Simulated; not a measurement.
Results of a calculation; reference values are marked as such.
Trend from F2+ to At2+: ionisation energy by Delta-SCF between NIST ground configurations, and size. Level of theory: scalar-relativistic Kohn-Sham, r2SCAN, spin-polarised, spherical densities, finite nucleus; open shells are filled with parallel spins first (spin-orbit coupling, left out, can overturn this in heavy ions); meta-GGA in the generalised Kohn-Sham scheme; Fermi nuclear charge, rms radius of each element as measured or else 0.836 A^(1/3) + 0.57 fm (a radial shooting solver on a logarithmic mesh with Libxc functionals).

| species | configuration | configuration of the ion | IE (eV) | NIST (eV) | kind | -e(HOMO) (eV) | outermost | <r> outermost (bohr) | r at 0.001 e/bohr^3 (bohr) |
|---|---|---|---|---|---|---|---|---|---|
| F2+ | [He] 2s2 2p3 | [He] 2s2 2p2 | 64.192 | 62.708 | semi-emp. | 52.809 (2p) | 2s | 0.943 | 2.43 |
| Cl2+ | [Ne] 3s2 3p3 | [Ne] 3s2 3p2 | 40.205 | 39.8 | semi-emp. | 33.765 (3p) | 3p | 1.58 | 3.26 |
| Br2+ | [Ar] 3d10 4s2 4p3 | [Ar] 3d10 4s2 4p2 | 35.678 | 34.87 | exp. | 30.049 (4p) | 4p | 1.83 | 3.50 |
| I2+ | [Kr] 4d10 5s2 5p3 | [Kr] 4d10 5s2 5p2 | 30.731 | 29.57 | exp. | 26.003 (5p) | 5p | 2.19 | 3.88 |
| At2+ | [Hg] 6p3 | [Hg] 6p2 | 28.954 | 26.58 | semi-emp. | 24.522 (6p) | 6p | 2.34 | 4.00 |

Reference values: NIST Atomic Spectra Database (exp. = measured, semi-emp. = semi-empirical, theory = theoretical value adopted there). Open shells are spherical and high-spin; term and fine-structure splittings are not resolved. Spin-orbit splitting is averaged out at the scalar-relativistic level.

Run times: 10 timed runs behind this needed 0.09 to 0.29 s of wall time each (median 0.16 s), on one thread (processor not recorded).
